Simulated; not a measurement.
Np LXV, configuration [Ar] 3d10 4s1. Calculated with a radial shooting solver on a logarithmic mesh with Libxc functionals: scalar-relativistic Kohn-Sham, LB94 model potential, spin-polarised, spherical densities, finite nucleus; open shells are filled with parallel spins first (spin-orbit coupling, left out, can overturn this in heavy ions); Fermi nuclear charge, rms radius 5.7436 fm.

Radial electron density D(r) = 4 pi r^2 rho(r):

r (bohr)   D(r) (e/bohr)  spin D(r)
0.0005383          10.15     0.0559
0.0006069          11.98     0.0658
0.0006788          13.96     0.0765
0.0007654          16.41     0.0895
0.000863           19.24      0.105
0.0009653          22.27      0.120
0.001088           25.98      0.140
0.001227           30.21      0.161
0.001373           34.66      0.184
0.001547           40.01      0.210
0.001745           45.99      0.239
0.001952           52.15      0.268
0.0022             59.34      0.300
0.002481           67.12      0.333
0.002775           74.83      0.364
0.003129           83.46      0.396
0.003528           92.30      0.424
0.003946           100.5      0.446
0.004449           109.0      0.461
0.005016           116.9      0.466
0.00561            123.3      0.459
0.006326           128.8      0.436
0.007132           132.5      0.396
0.007978           134.2      0.342
0.008995           133.9      0.271
0.01014            131.7      0.191
0.01134            128.1      0.115
0.01279            123.5     0.0473
0.01442            119.1    0.00836
0.01613            116.4     0.0142
0.01819            116.1     0.0804
0.0205             119.6      0.216
0.02293            126.6      0.401
0.02586            137.8      0.637
0.02916            151.3      0.866
0.03261            163.6       1.02
0.03677            173.6       1.06
0.04146            177.6      0.928
0.04637            174.6      0.665
0.05228            164.6      0.318
0.05895            150.7     0.0585
0.06593            138.5     0.0551
0.07434            130.9      0.413
0.08382            131.5       1.09
0.09375            138.6       1.78
0.1057             148.0       2.19
0.1192             152.3       1.98
0.1333             146.2       1.24
0.1503             127.4      0.325
0.1695             99.37     0.0143
0.1895             71.08      0.733
0.2137             44.79       2.44
0.241              26.07       4.28
0.2695             15.23       5.21
0.3039             8.529       4.91
0.3426             4.655       3.60
0.3832             2.428       2.16
0.4321             1.025      0.977
0.4872            0.3447      0.338
0.5449           0.09748     0.0967
0.6144           0.01867     0.0186
0.6927          0.002529    0.00253
0.7748         0.0002760   0.000276

D(r) has 3 maxima, at r = 0.00837, 0.0418, 0.118 bohr, and minima at 0.0173, 0.0780 bohr, inside which lie 1.86, 11.00 electrons.

Time and hardware: the run behind this took 0.29 s of wall time on one thread (processor not recorded).
